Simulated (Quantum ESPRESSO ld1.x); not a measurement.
Question: At3+, 82 electrons, occupied as [Xe] 4f14 5d9.5 6s2 6p2 5f0.5 (fractional occupations, a model configuration). Method: Dirac Kohn-Sham, relativistic LDA (MacDonald-Vosko exchange, VWN5 correlation), spin-unpolarised, spherical densities, point nucleus; open shells are shared between the two j in proportion to 2j + 1; computed with ld1.x of Quantum ESPRESSO 7.5.

Spin-orbit splittings of the eigenvalues, e(l+1/2) - e(l-1/2), with zeta = 2 splitting/(2l+1) and mean radii in bohr:

| shell | occ. | splitting (eV) | zeta (eV) | <r> j=l-1/2 | <r> j=l+1/2 |
|---|---|---|---|---|---|
| 2p | 6 | 2563 | 1709 | 0.05218 | 0.06143 |
| 3p | 6 | 578.5 | 385.7 | 0.1564 | 0.1733 |
| 3d | 10 | 122.4 | 48.95 | 0.1500 | 0.1551 |
| 4p | 6 | 144.8 | 96.56 | 0.3642 | 0.3993 |
| 4d | 10 | 27.16 | 10.86 | 0.4006 | 0.4116 |
| 4f | 14 | 6.495 | 1.856 | 0.4147 | 0.4206 |
| 5p | 6 | ? | ? | 0.8335 | 0.9180 |
| 5d | 9.5 | 4.048 | 1.619 | 1.087 | 1.121 |
| 5f | 0.5 | 0.1491 | 0.04259 | 2.546 | 2.586 |
| 6p | 2 | 4.433 | 2.955 | 2.072 | 2.281 |

Estimate the 5p splitting.

Answer: 29.99 eV (zeta = 19.99 eV).

The run behind this took 0.87 s of wall time on one thread of Intel Xeon at 2.6 GHz. The host was shared with other jobs, which can slow a run.
